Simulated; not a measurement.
Molecule: CH5O2Sn, charge 0, multiplicity 2. It need not be the lowest isomer of its formula. 
Structure (B3LYP-D3(BJ)/def2-TZVP minimum search):
```
Sn
O 1 1.9889
H 2 0.9645 1 112.40
O 1 2.0057 2 98.63 3 -28.94
H 4 0.9629 1 115.33 2 160.42
C 1 2.2113 2 101.54 3 -140.37
H 6 1.0863 1 110.23 2 -168.69
H 6 1.0872 7 111.48 1 -119.08
H 6 1.0888 7 111.57 8 -125.24
```
Charge 0, spin multiplicity 2.

Basis-set convergence of Hartree-Fock and CCSD correlation energies (hartree) with the program. Cores are frozen in the correlated levels unless marked. UHF or UKS for open shells. No spin-orbit coupling. Frozen are the shells of the preceding noble gas and the d and f shells that filled before the atom's block. In def2 rows, elements after Kr have scalar-relativistic effective core potentials.

| basis | functions | E(HF) | E(corr, CCSD) |
|---|---|---|---|
| def2-SVP | 93 | -403.69706 | -0.62938 |
| def2-TZVPP | 213 | (withheld) | (withheld) |

**Question.** What belongs in the gaps?

**Answer.** 
- def2-TZVPP, E(HF): -403.95751
- def2-TZVPP, E(corr, CCSD): -0.78224
